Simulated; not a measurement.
All-electron atom: Cn in [Rn] 5f14 6d10 7s2 (a chosen configuration; the ground configuration is not known). Method: non-relativistic Kohn-Sham, RPBE, spin-polarised, spherical densities, point nucleus; relativity is left out, which matters for an element this heavy; computed with a radial shooting solver on a logarithmic mesh with Libxc functionals.

Radial electron density D(r) = 4 pi r^2 rho(r):

r (bohr)  D(r) (e/bohr)
0.001382          17.98
0.001903          30.34
0.002621          49.02
0.003609          74.60
0.005011          105.5
0.0069            132.7
0.009502          146.3
0.01309           142.6
0.01817           138.6
0.02502           163.0
0.03445           205.9
0.04744           212.0
0.06534           191.6
0.0907            214.5
0.1249            202.2
0.172             162.1
0.2369            173.8
0.3288            97.18
0.4528            73.45
0.6236            68.06
0.8588            31.45
1.183             20.57
1.642             11.04
2.261             3.934
3.114             1.343
4.288            0.4366
5.952           0.09242
8.197          0.009401
11.29         0.0002880

D(r) has 5 maxima, at r = 0.0102, 0.0417, 0.102, 0.224, 0.523 bohr, and minima at 0.0168, 0.0664, 0.171, 0.408 bohr, inside which lie 1.87, 11.39, 31.71, 61.95 electrons.

Timing: the run behind this needed 0.33 s of wall time on one thread (processor not recorded).
